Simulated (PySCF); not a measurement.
**Dipole moment and polarisability of `FC(F)c1ccc(Cl)s1`**

C5H3ClF2S.
SMILES with atom numbers: `[F:1][CH:2]([F:3])[c:4]1[cH:5][cH:6][c:7]([Cl:8])[s:9]1` (hydrogens: H10 on C2; H11 on C5; H12 on C6)

Structure used (GFN2-xTB), in Å, numbered top down from 1:
```
atom  x, y, z in Å
F1    -2.589   -0.298   -0.935
C2    -1.978    0.393    0.062
F3    -2.479   -0.119    1.217
C4    -0.497    0.234    0.000
C5     0.209   -0.929    0.077
C6     1.601   -0.734   -0.013
C7     1.929    0.580   -0.157
Cl8    3.497    1.235   -0.303
S9     0.536    1.611   -0.185
H10   -2.298    1.444   -0.009
H11   -0.255   -1.892    0.193
H12    2.325   -1.526    0.026
```

Level: PBE0/def2-SVPD (PySCF), static field, nuclei fixed, core orbitals frozen in the response. The polarisability tensor in these axes (au):

```
x   120.04   6.79  -3.71
y     6.79  91.73  -3.39
z    -3.71  -3.39  60.90
```

Problem. Diagonalise the tensor; give its mean and Δα, where Δα² is half the sum of the squared differences of the eigenvalues.

Solution. Principal values 60.38, 90.39 and 121.89 au; mean 90.89 au = 13.47 Å³ = 14.99 × 10⁻⁴⁰ C²·m²/J; Δα = 53.28 au (59 % of the mean).

Problem. What is the dipole moment, and where does it point?

Solution. (1.07, 0.19, -0.05) D, 1.09 D in size, pointing from the negative to the positive side. Measured along this direction, the outermost atoms are F1 and F3 at the negative end and Cl8 at the positive end.

Problem. Refractivity n − 1 of an ideal gas of it at 273.15 K and 1 atm, from the electronic α?

Solution. N = p/kT = 2.6868 × 10¹⁹ cm⁻³, so n − 1 = 2π × N × 13.47 × 10⁻²⁴ cm³ = 2274 × 10⁻⁶ at long wavelengths, for an ideal gas.

Problem. Orientational against electronic polarisability at 350 K (dilute gas, rigid molecules)?

Solution. In Gaussian units μ²/3kT = 8.23 Å³ against 13.47 Å³, a ratio of 0.61; the Debye molar polarisation (4π/3)N_A(α + μ²/3kT) is 54.7 cm³/mol, leaving out the vibrational part.

Problem. Give the principal axes and the span of the nuclei along them.

Solution. Largest value along (0.97, 0.23, -0.07), where the nuclei span 6.22 Å; middle along (-0.23, 0.97, -0.08), 3.95 Å; least along (0.05, 0.10, 0.99), 2.16 Å. The response follows the extents in order.

Problem. What depolarisation ratio follows for Rayleigh scattering of linearly polarised light, taking the static tensor?

Solution. ρ = 3Δα²/(45ᾱ² + 4Δα²) = 8516.4/(371711 + 11355.2) = 0.0222.

Problem. Find the Langevin capture rate constant for NO+ (29.998 u) meeting this molecule (167.961 u), k = 2.342 × 10⁻⁹ cm³/s × √(α in Å³ / reduced mass in u).

Solution. The reduced mass is 25.45 u, so k = 1.70 × 10⁻⁹ cm³/s. The formula leaves out the permanent dipole, which adds to the capture rate.

Isolated species at its GFN2-xTB geometry (one conformer only).

The TDDFT PBE0/def2-SVPD run behind this (12 atoms in its input) took 80 s on one thread (processor not recorded).
